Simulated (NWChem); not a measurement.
System: C2H9BO; SMILES of its parts B(C)C.O

```xyz
13

B      0.1550    -0.0857    -0.4809
H     -0.0312     0.0070    -1.6958
C      1.1484     1.0149     0.1459
H      0.9487     2.0615    -0.1784
H      2.1839     0.7940    -0.1944
H      1.1883     1.0053     1.2601
C      0.2525    -1.5768     0.0964
H      1.2106    -2.0278    -0.2422
H     -0.5550    -2.2481    -0.2638
H      0.2719    -1.6280     1.2099
O     -1.4411     0.4416     0.0786
H     -1.4759     1.3942    -0.1443
H     -1.3771     0.4199     1.0563
```
Atoms are numbered in this order, from 1.

All runs: NWChem. Pople sets run with spherical d functions. Coordinates come from a PBE-D3(BJ)/def2-SVP optimisation. Level: PBE0/6-31+G*; rows give the wavelength of the field.

| field | isotropic polarisability (bohr³) | anisotropy (bohr³) |
|---|---|---|
| static | 48.3 | 4.2 |
| 1065 nm | 48.8 | 4.3 |
| 589 nm | ? | 4.4 |

Task: Some entries are withheld; supply them.

Result: 
- 589 nm, isotropic polarisability (bohr³): 49.8
